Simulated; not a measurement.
All-electron atom: Es in [Rn] 5f11 7s2. All-electron calculation, Dirac Kohn-Sham, PBE, spin-unpolarised, spherical densities, finite nucleus; open shells fill j = l - 1/2 first; Fermi nuclear charge, rms radius 5.85 fm (estimated from 0.836 A^(1/3) + 0.57 fm). Program: a radial shooting solver on a logarithmic mesh with Libxc functionals.

Radial electron density D(r) = 4 pi r^2 rho(r):

r (bohr),D(r) (e/bohr)
0.0005966,18.01
0.0007001,22.15
0.0008216,27.11
0.0009642,33.01
0.001141,40.35
0.001338,48.53
0.001571,57.94
0.001843,68.59
0.002163,80.41
0.002538,93.21
0.002979,106.7
0.003496,120.2
0.004102,133.2
0.004853,145.2
0.005695,154.0
0.006683,159.4
0.007842,160.8
0.009203,158.1
0.0108,152.3
0.01267,145.4
0.01487,140.2
0.01745,140.0
0.02065,147.4
0.02423,161.3
0.02843,178.1
0.03337,191.5
0.03916,194.8
0.04595,186.0
0.05392,170.5
0.06328,159.5
0.07426,162.8
0.08784,179.6
0.1031,192.4
0.121,185.0
0.142,157.5
0.1666,130.7
0.1955,125.3
0.2294,137.9
0.2692,143.0
0.3159,122.9
0.3737,86.03
0.4386,59.80
0.5147,50.88
0.604,49.47
0.7088,44.75
0.8318,35.75
0.9761,26.76
1.145,19.96
1.344,14.72
1.59,9.974
1.866,6.227
2.19,3.578
2.57,2.030
3.016,1.250
3.539,0.8517
4.153,0.5858
4.873,0.3643
5.719,0.1921
6.765,0.07954
7.939,0.02726
9.316,0.007131
10.93,0.001366
12.83,0.0001848

D(r) has 4 maxima, at r = 0.00760, 0.0376, 0.106, 0.259 bohr, and minima at 0.0162, 0.0664, 0.186 bohr, inside which lie 2.12, 10.80, 30.26 electrons.

Run time: the calculation behind this took 0.31 s on one thread (processor not recorded).
